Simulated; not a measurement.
`C[BH][Al]([CH3])[F]` + HI → `[CH3][Al]([F])[I]` + `BC`  (cleavage of the Al–B bond)

Calculated with an electronic-structure code (gas phase, PBE0-D4/def2-TZVP geometries, no zero-point term in ΔE). CBS: MP2 limit from def2 TZ/QZ plus the TZ coupled-cluster correction, frozen cores. This one scheme is used for every species. DFT in def2-TZVPP. def2 core potentials past Kr. For I outer-core shells are correlated without core-valence functions, which leaves a few kJ/mol of doubt a bond. Each species was taken in one conformer, which may not be the lowest.

`C[BH][Al]([CH3])[F]`:

Cartesian coordinates in Å:
```
C -1.905 -0.981 0.860
B -0.443 -0.535 1.155
Al 1.094 -0.222 -0.291
C 1.503 1.398 -1.296
F 2.084 -1.524 -0.598
H -2.381 -1.538 1.671
H -2.095 -1.476 -0.094
H -2.444 -0.015 0.821
H -0.204 -0.274 2.308
H 2.548 1.692 -1.154
H 1.370 1.229 -2.370
H 0.873 2.246 -1.013
```

HI:

Z-matrix (Å, degrees):
```
I
H 1 1.610
```

`[CH3][Al]([F])[I]`:

```xyz
7

C     0.328    0.702   -0.599
Al   -0.307   -0.574    0.702
F    -0.462   -0.138    2.282
I    -0.931   -2.896    0.166
H     0.384    0.270   -1.599
H    -0.334    1.572   -0.632
H     1.322    1.065   -0.321
```

`BC`:

Z-matrix (Å, degrees):
```
C
B 1 1.548
H 1 1.091 2 115.2
H 1 1.105 2 103.3 3 -114.8
H 1 1.091 2 115.2 3 130.4
H 2 1.199 1 120.9 3 -157.0
H 2 1.199 1 120.9 3 26.7
```

| level | ΔE (kJ/mol) |
| --- | --- |
| B97M-V | -184.5 |
| r2SCANh-D4 | -193.6 |
| r2SCAN | -192.0 |
| CCSD(T)/def2-SVP | -180.9 |

(1) What does CCSD(T)/CBS give? (Best estimate.)

Largest T1 diagnostic among the species: 0.011.

## Answers

(1) Computed: -192.8 kJ/mol. The listed levels differ from it by 8.3, -0.8, 0.8, 11.9 kJ/mol.

In def2-TZVPP, CCSD(T) changes the Hartree–Fock value by +19.6 kJ/mol (the triples alone add +0.9 kJ/mol) and MP2 changes it by +3.6 kJ/mol. From PBE to PBE0 (25 % exact exchange), in def2-TZVPP and without D4, ΔE moves by −8.7 kJ/mol.

CCSD(T)/CBS has its own doubt, a few kJ/mol and more with outer-core shells, so smaller differences from it don't rank the levels.

Wall-clock times of runs on species here (2 to 12 atoms): PBE0-D4/def2-TZVPP single point (4 runs), 0.35 to 4.5 s each; CCSD(T)/def2-SVP single point (4 runs), 0.35 to 6.5 s each; r2SCANh-D4/def2-TZVPP single point (4 runs), 0.65 to 6.5 s each; PBE0-D4/def2-TZVP relaxation (4 runs), 2 s to 2.2 min each; CCSD(T)/def2-TZVPP single point (4 runs), 0.8 s to 2.5 min each; PBE0-D4/def2-TZVP vibrational analysis (4 runs), 3.6 s to 2.5 min each. They ran on 2 to 4 threads of AMD EPYC 7R43 (where recorded). Some hosts were shared, so the times are rough. The program was a development build.
